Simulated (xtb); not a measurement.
BiF3, singlet, from a rough starting geometry (GFN-xTB shapes and energies of metal compounds can be far from the true ones).

The xtb input:
```
$ xtb mol.xyz --gfn 2 --opt vtight --json

# file mol.xyz
4

Bi     0.02606431    -0.02175827     0.81558511
F     -1.36045662    -1.02700538    -0.29093205
F     -0.20717312     1.64642946    -0.25779306
F      1.58373318    -0.65462249    -0.31031312
```

Question: What does this run give for the total energy at the end of the optimisation, dipole moment, HOMO-LUMO gap?

Answer: 
The total energy at the end of the optimisation comes out as -16.622622 Ha and the dipole moment is 7.67 D. The HOMO-LUMO gap comes out as 7.26 eV.
